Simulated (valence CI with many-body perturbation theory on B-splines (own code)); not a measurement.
**Ac26+ in brief**

Computed by valence CI with perturbative core correlation (CI+MBPT): three valence electrons over a frozen Dirac-Fock core [Kr] 4d10 4f14, a basis of 11 s, 11 p, 9 d, 7 f, 5 g, 2 h, 1 i functions for each j, with the one-electron correlation potential Σ1, the two-electron term Σ2, the three-electron term Σ3, Breit, model QED; selected CI, second order for the rest (own B-spline code, finite nucleus).

The last digits are not significant, and no measured levels were compared; by estimate large intervals hold to a few tenths of a per cent, small ones and those within an open d or f shell to about a per cent. The list stops below the first excitations out of the core.

Levels are named by their leading jj configuration (3d3/2^4 stands for four electrons in 3d with j = 3/2), which in mixed levels can hold well under half, so a name can repeat and another be missing.

Rates and lifetimes use the calculated energies. Strong lines usually hold to 10 to 20 %, long lifetimes can be off by a factor of two.

**Question.** What is the ground level?

**Answer.** (5s^2 5p1/2) J=1/2, composition 100 % 5s²5p ²P°, g = 0.663.

**Question.** Where does the other parity begin?

**Answer.** At (5s 5p1/2^2) J=1/2, 487480 cm⁻¹.

**Question.** Name the longest-lived excited levels whose lifetime is computed, and their main decay.

**Answer.** (5s^2 5p3/2) J=3/2 at 452290 cm⁻¹ lives 1.09 μs, mostly by M1 to (5s^2 5p1/2) J=1/2.

**Question.** What is the ionisation energy?

**Answer.** 802.26 eV; NIST lists 820 ± 40 eV (theoretical).

**Question.** Among levels below 1044500 cm⁻¹, which E1 lines absorb most strongly from the ground level?

**Answer.** to (5s 5p1/2 5p3/2) J=3/2 at 10.31 nm, f = 0.661; to (5s 5p1/2 5p3/2) J=1/2 at 10.22 nm, f = 0.576; to (5s 5p1/2^2) J=1/2 at 20.51 nm, f = 0.120.

The calculation behind this needed 74 s of wall time on one thread of Arm Neoverse V2. The host was shared with other jobs.
